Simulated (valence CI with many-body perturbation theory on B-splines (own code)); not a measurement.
# Ra LVII: magnetic and hyperfine properties of the levels

Computed by configuration interaction combined with many-body perturbation theory (CI+MBPT): four valence electrons over a frozen Dirac-Fock core [Ar] 3d10, radial functions for each j: 11 s, 11 p, 9 d, 7 f, 5 g, 2 h, 1 i, with the one-electron correlation potential Σ1 (screened to all orders), the two-electron term Σ2, the three-electron term Σ3, Breit, model QED; selected single and double excitations, second order for the rest (own B-spline code, finite nucleus).

No measured spectrum was set against this ion. As an estimate, large intervals hold to a few tenths of a per cent, small ones and those within an open d or f shell to about a per cent.

A/g_I is the dipole constant over the nuclear g factor μ/I (μ in nuclear magnetons, uniformly magnetised nucleus), B/Q the quadrupole constant per barn. Both hold the static response of the core; the bare values leave it out. Large factors of s and p1/2 electrons are usually good to 5 to 10 %; those of open d and f shells near neutrality can be off by tens of per cent, and small factors of p3/2, d and f electrons come from cancelling terms and can be off by a factor of two or in sign, in half-filled shells by more. B is blank for J = 1/2, where it vanishes, and for nearly pure S terms. Energies count from the lowest level. Levels with J = 0 are left out.

Levels are named by their leading jj configuration (3d3/2^4 stands for four electrons in 3d with j = 3/2), which in mixed levels can hold well under half, so a name can repeat and another be missing. Letters in brackets count levels of one name in rising energy.

| Level | E (Ry) | g | A/g_I (MHz) | A/g_I bare | B/Q (MHz/b) | B/Q bare |
| --- | --- | --- | --- | --- | --- | --- |
| (4s^2 4p1/2 4p3/2) J=1 | 17.552 | 1.494 | -206000 | -202000 | 124000 | 121000 |
| (4s^2 4p1/2 4p3/2) J=2 | 17.952 | 1.166 | 440000 | 428000 | 232000 | 226000 |
| (4s 4p1/2^2 4p3/2) J=2 | 27.448 | 1.527 | 1100000 | 1070000 | 235000 | 229000 |
| (4s 4p1/2^2 4p3/2) J=1 | 28.818 | 1.099 | -846000 | -823000 | 144000 | 140000 |
| (4s^2 4p1/2 4d3/2) J=2 | 32.491 | 0.756 | 397000 | 388000 | 51000 | 50500 |
| (4s^2 4p1/2 4d3/2) J=1 | 34.282 | 0.845 | -308000 | -298000 | 23600 | 23400 |
| (4s^2 4p3/2^2) J=2 | 35.813 | 1.319 | 119000 | 115000 | 16300 | 15800 |
| (4s^2 4p1/2 4d5/2) J=2 | 37.122 | 1.290 | -182000 | -176000 | 31400 | 31100 |
| (4s^2 4p1/2 4d5/2) J=3 | 37.210 | 1.110 | 257000 | 252000 | 34200 | 34000 |
| (4s 4p1/2^2 4d3/2) J=1 | 42.502 | 0.451 | -943000 | -916000 | 22100 | 21900 |
| (4s 4p1/2^2 4d3/2) J=2 | 42.868 | 1.129 | 1040000 | 1010000 | 42100 | 41800 |
| (4s 4p1/2 4p3/2^2) J=2 [a] | 44.620 | 1.548 | 702000 | 682000 | 53400 | 52100 |
| (4s 4p1/2 4p3/2^2) J=3 | 45.467 | 1.320 | 976000 | 949000 | 7950 | 7840 |
| (4s 4p1/2 4p3/2^2) J=1 [a] | 46.727 | 1.297 | 1140000 | 1100000 | -177000 | -172000 |
| (4s 4p1/2 4p3/2^2) J=2 [b] | 46.867 | 1.084 | -7880 | -8070 | -25400 | -24900 |
| (4s 4p1/2^2 4d5/2) J=3 | 46.886 | 1.344 | 689000 | 671000 | 37400 | 37000 |
| (4s 4p1/2 4p3/2^2) J=1 [b] | 47.004 | 1.346 | 376000 | 365000 | 129000 | 126000 |
| (4s 4p1/2^2 4d5/2) J=2 | 47.641 | 1.031 | -623000 | -604000 | 25900 | 25800 |
| (4s^2 4p3/2 4d3/2) J=2 | 51.565 | 1.050 | 63300 | 61900 | -9170 | -8900 |
| (4s^2 4p3/2 4d3/2) J=3 | 51.730 | 1.087 | 97100 | 95000 | 272000 | 265000 |
| (4s^2 4p3/2 4d3/2) J=1 | 51.744 | 1.105 | 103000 | 101000 | -115000 | -112000 |
| (4s^2 4p1/2 4f5/2) J=3 | 53.265 | 0.819 | 237000 | 232000 | 15800 | 14300 |
| (4s^2 4p1/2 4f5/2) J=2 | 53.841 | 0.876 | -227000 | -219000 | 5730 | 4750 |
| (4s^2 4p3/2 4d5/2) J=4 | 54.326 | 1.243 | 58600 | 57400 | 299000 | 292000 |
| (4s^2 4p1/2 4f7/2) J=3 | 54.743 | 1.196 | -155000 | -150000 | 6210 | 4450 |
| (4s^2 4p1/2 4f7/2) J=4 | 54.764 | 1.080 | 185000 | 181000 | 5140 | 3200 |
| (4s^2 4p3/2 4d5/2) J=2 | 54.811 | 1.235 | 48400 | 48000 | -163000 | -158000 |
| (4s^2 4p3/2 4d5/2) J=3 | 55.975 | 1.203 | 63700 | 62400 | -5310 | -4650 |
| (4s^2 4p3/2 4d5/2) J=1 | 56.281 | 1.070 | -30100 | -26600 | 38600 | 37800 |
| (4p1/2^2 4p3/2^2) J=2 | 56.697 | 1.303 | 133000 | 129000 | 22800 | 22200 |
| (4s 4p1/2 4p3/2 4d3/2) J=1 [a] | 59.219 | 1.134 | 414000 | 403000 | -116000 | -113000 |
| (4s 4p1/2 4p3/2 4d3/2) J=2 [a] | 59.268 | 1.084 | 334000 | 325000 | -49400 | -48200 |
| (4s 4p1/2 4p3/2 4d3/2) J=3 [a] | 59.537 | 1.134 | 613000 | 596000 | 72800 | 71200 |
| (4s 4p1/2 4p3/2 4d3/2) J=4 | 60.325 | 1.164 | 739000 | 719000 | 228000 | 223000 |

Timing: the calculation behind this took 6.2 min of wall time on one thread of Intel Xeon Platinum 8259CL (Skylake/Cascade Lake). The host was shared with other jobs.
